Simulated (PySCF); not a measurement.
Here is a job for PySCF.
```python
from pyscf import gto, scf, dft, solvent

mol = gto.M(
    atom='''
Si    0.06043641   -0.04529054    1.06507755
Cl    1.16534857    1.41983542   -0.44651663
Cl   -1.21511973   -1.38253733   -0.43060606
''',
    basis='6-31g*',
    charge=-1,
    spin=1,
    verbose=3,
)

mf = dft.UKS(mol)
mf.xc = 'pbe0'
mf = mf.PCM()
mf.with_solvent.method = 'IEF-PCM'
mf.with_solvent.eps = 2.3741
mf.with_solvent.lebedev_order = 11
mf.kernel()
```

Problem. Give the HOMO energy at the level PBE0/6-31G*, IEF-PCM(toluene) run with PySCF.

Solution. -2.56 eV

Problem. What Mulliken (on the basis functions themselves) charges in atom order does PBE0/6-31G*, IEF-PCM(toluene) give?

Solution. Si1 0.12, Cl2 -0.56, Cl3 -0.56

Problem. What number of basis functions does PBE0/6-31G*, IEF-PCM(toluene) give?

Solution. 54

Problem. What is the computed total energy (PBE0/6-31G*, IEF-PCM(toluene))?

Solution. -1209.5622 Eh

Problem. What is the computed nuclear repulsion energy (PBE0/6-31G*, IEF-PCM(toluene))?

Solution. 147.5401 Eh

Problem. What is the computed <S^2> (PBE0/6-31G*, IEF-PCM(toluene))?

Solution. 0.755

These values belong to the state on which the SCF converged, which isn't shown to be the lowest.
